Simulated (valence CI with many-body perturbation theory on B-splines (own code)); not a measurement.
Results of a calculation; reference values are marked as such.
**Sensitivity of CI+MBPT for At LV**

Level of theory: configuration interaction combined with many-body perturbation theory (CI+MBPT): three valence electrons over a frozen Dirac-Fock core [Ar] 3d10, radial functions for each j: 6 s, 6 p, 5 d, 3 f, 1 g, with the one-electron correlation potential Σ1 (screened to all orders), the two-electron term Σ2, the three-electron term Σ3, Breit, model QED; selected single and double excitations, second order for the rest, scaled by the run's own slope (own B-spline code, finite nucleus).

The last digits are not significant, and no measured levels were compared; by estimate large intervals hold to a few tenths of a per cent, small ones and those within an open d or f shell to about a per cent.

The reference run has the lowest level (4s^2 4p1/2) J=1/2 and an ionisation energy of 3389.25 eV. Its largest variational space holds 2738 state functions.

Levels are named by their leading jj configuration (3d3/2^4 stands for four electrons in 3d with j = 3/2), which in mixed levels can hold well under half, so a name can repeat and another be missing. Letters in brackets count levels of one name in rising energy.

Changed runs:
A. selection threshold (hartree) 2e-08 → 2e-07
B. correlating orbitals by l 3 3 3 2 1 → 4 4 0 0 0
C. highest l with Σ1, explicit Σ2 and valence Breit (higher l get mean screening factors) 3 → 2; natural orbitals for correlation on → off
D. Davidson tolerance 2e-05 → 0.03 (bad on purpose)

Excitation energies of the reference run in cm⁻¹, and shifts in cm⁻¹:

```tsv
Level	Reference	A	B	C	D
(4s 4p1/2^2) J=1/2	1021180	+0.1	+58	-59	-0.1
(4s^2 4p3/2) J=3/2	1662040	0	+84	-120	-0.1
(4s 4p1/2 4p3/2) J=3/2 [a]	2545800	0	-556	-657	-0.1
(4s 4p1/2 4p3/2) J=5/2	2631230	0	+7.5	-343	-0.1
(4s 4p1/2 4p3/2) J=3/2 [b]	2747540	+0.2	+459	-61	-0.1
(4s 4p1/2 4p3/2) J=1/2	2766690	+0.2	+471	-33	-0.1
(4s^2 4d3/2) J=3/2	3287790	0	+1233	+177	-0.1
(4s^2 4d5/2) J=5/2	3617770	0	+994	+13	-0.1
(4p1/2^2 4p3/2) J=3/2	3763990	0	+194	-249	-0.1
(4s 4p1/2 4d3/2) J=3/2 [a]	4092180	0	-12	-638	-0.1
(4s 4p1/2 4d3/2) J=5/2	4170170	-0.1	+501	-397	-0.1
(4s 4p3/2^2) J=5/2	4264660	0	+93	-471	-0.1
Ionisation energy (eV)	3389.25	0	-0.08	-0.12	0
```

Run times: 5 timed runs behind this needed 27 to 37 s of wall time each (median 35 s), on one thread of Arm Neoverse N1. The hosts were shared, so the times are rough.
